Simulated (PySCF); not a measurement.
## Vertical excitation energies

C₃H₉GaO₃.
Numbering: `[CH3:1][O:2][Ga:3]([O:4][CH3:5])[O:6][CH3:7]` (hydrogens: H8, H9, H10 on C1; H11, H12, H13 on C5; H14, H15, H16 on C7)

Method used: PySCF 2.14.0, density-fitted response routines, TDDFT B3LYP/def2-SVPD, vertical, gas phase, core orbitals frozen in the response. Isolated species at its PBE0-D3(BJ)/def2-SVP geometry (one conformer only). The B3LYP/def2-SVPD calculation is non-relativistic and has no spin–orbit coupling, an omission that weighs most on gallium. Torsions of this conformer, `[CH3:1][O:2][Ga:3]([O:4][CH3:5])[O:6][CH3:7]`: C1–O2–Ga3–O4 180°, O2–Ga3–O4–C5 0°, O2–Ga3–O6–C7 179°.

| state | E (eV) | λ (nm) | ν̃ (cm⁻¹) | f | main configurations (H = HOMO, L = LUMO) |
| --- | --- | --- | --- | --- | --- |
| S1 | 5.31 | 233.6 | 42810 | 0.0000 | H-1/H→L (98%) |
| S2 | 5.31 | 233.5 | 42830 | 0.0001 | H-1/H→L (98%) |
| S3 | 5.86 | 211.6 | 47260 | 0.022 | H-3/H-2→L (≥93%) |
| S4 | 5.87 | 211.4 | 47310 | 0.022 | H-3/H-2→L (≥93%) |
| S5 | 6.18 | 200.8 | 49810 | 0.035 | H-4→L (98%) |
| S6 | 6.62 | 187.2 | 53420 | 0.0002 | H-5→L (95%) |
| S7 | 6.84 | 181.3 | 55170 | 0.116 | H-1/H→L+1 (≥81%), H-3/H-2→L+1 (≥9%) |
| S8 | 6.84 | 181.2 | 55180 | 0.118 | H-1/H→L+1 (≥83%) |
| S9 | 6.87 | 180.6 | 55370 | 0.022 | H-3/H-2→L+1 (≥83%), H-1/H→L+1 (≥13%) |

Triplets (Tamm–Dancoff): T1 5.04 eV, H-1/H→L (≥90%); T2 5.04 eV, H-1/H→L (≥90%); T3 5.47 eV, H-3/H-2→L (≥95%); T4 5.47 eV, H-3/H-2→L (≥95%).

The lowest singlet level (S1/S2) lies at 5.31 eV (234 nm, ultraviolet) and is dark (f under 0.0005). The strongest level in the table is S7/S8 at 6.84 eV (181 nm, f = 0.234 summed). S1/S2, S3/S4 and S7/S8 lie within about 0.01 eV of each other in each set. Löwdin shares by element: HOMO (one of a set within 0.03 eV) oxygen 66%, carbon 10% or more (atoms not listed hold the other 24%); LUMO gallium 46%, oxygen 36% (atoms not listed hold the other 18%). The listed states span 1.56 eV, and the widest gap between neighbours is 0.55 eV (S2 to S3). The oscillator strengths of these states sum to 0.335; summed over the whole spectrum of an exact calculation they would give the number of electrons, 82 (Thomas–Reiche–Kuhn). Orbital energies (eV): HOMO-3 -8.10, HOMO-2 -8.10, HOMO-1 -7.66, HOMO -7.66, LUMO -1.20, LUMO+1 -0.08, LUMO+2 0.69. No computed singlet lies in the visible range (380 to 750 nm); the lowest, at 234 nm, stands 2.04 eV above its violet end (3.26 eV). The vertical ionisation energy (ΔSCF) is 9.63 eV, 2.77 eV above S9. Orbitals of the list HOMO-3 to LUMO+2 that lie within 0.01 eV of each other are written together with a slash and their weights summed (≥ marks a lower bound); for degenerate orbitals outside that list single weights are arbitrary. The window holds the lowest 10 singlets. The highest level found (6.87 eV, f 0.0030 so far) is left out, since the window may have cut off a degenerate partner.

The TDDFT B3LYP/def2-SVPD run behind this (16 atoms in its input) needed 3.7 min of wall time on one thread (processor not recorded).
